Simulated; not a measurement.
`[CH3][Ta]([CH3])([CH3])=[O]` + H–F → `[CH3][Ta]([CH3])(=[O])[F]` + CH₄ at 298.15 K and 1 bar (ligand exchange at a Ta–C bond).

Program: an electronic-structure code. Geometries: PBE0-D4/def2-TZVP. ΔE: electronic, gas phase. CCSD(T)/CBS is the MP2 limit (def2-TZVPP, def2-QZVPP) plus CCSD(T) − MP2 in def2-TZVPP, frozen cores. This one scheme is used for every species. def2 core potentials past Kr. For Ta outer-core shells are correlated without core-valence functions, which leaves a few kJ/mol of doubt a bond.

| species | CCSD(T)/CBS energy (Eh) | H − E (kJ/mol) | S (J/(mol·K)) |
| --- | --- | --- | --- |
| `[CH3][Ta]([CH3])([CH3])=[O]` | -251.69533 | 308.7 | 422.1 |
| H–F | -100.39570 | 33.5 | 173.6 |
| `[CH3][Ta]([CH3])(=[O])[F]` | -311.70534 | 220.7 | 390.8 |
| CH₄ | -40.46206 | 127.4 | 186.2 |

H − E and S are ideal-gas, rigid-rotor, harmonic terms from PBE0-D4/def2-TZVP. 1 Eh = 2625.50 kJ/mol, R = 8.31446 J/(mol·K).

Question: By hand: ΔE, ΔH, ΔS and ΔG.

Answer: ΔE = (-311.70534) + (-40.46206) − (-251.69533) − (-100.39570) = -0.07637 Eh = -200.5 kJ/mol. Δ(H − E) = 220.7 + 127.4 − 308.7 − 33.5 = 5.9, so ΔH = -194.6 kJ/mol. ΔS = 390.8 + 186.2 − 422.1 − 173.6 = -18.7 J/(mol·K). ΔG = -194.6 − 298.15 × (-18.7)/1000 = -189.0 kJ/mol.

Question: By hand: the equilibrium constant, and the temperature at which ΔG would vanish if ΔH and ΔS stayed fixed.

Answer: log₁₀ K = −ΔG/(RT ln 10) = 33.1. ΔG = 0 at ΔH/ΔS = 10406 K, far beyond where these terms or the molecules hold.

ΔH outweighs TΔS. A doubt of 5 kJ/mol in ΔE shifts log₁₀ K by 0.9 here. Modes under 60 cm⁻¹, often nearly free rotors, make the harmonic entropy too high. These are equilibria of isolated gas molecules and say nothing of rates. Largest T1 diagnostic: 0.020 (customary marks: 0.02 for closed shells, 0.045 for open ones).

Wall times of runs on species here (2 to 14 atoms): PBE0-D4/def2-TZVPP single point (4 runs), 0.15 to 4.1 s each on 2 to 4 threads; PBE0-D4/def2-TZVP relaxation (4 runs), 0.76 s to 2.5 min each on 2 to 4 threads; MP2/def2-QZVPP single point (2 runs), 18 to 35 s each on 4 threads; CCSD(T)/def2-TZVPP single point (4 runs), 0.25 s to 26 min each on 2 to 4 threads. They ran on Arm Neoverse V1 or Arm Neoverse V2 (where recorded). Some hosts were shared, and the program was a development build.
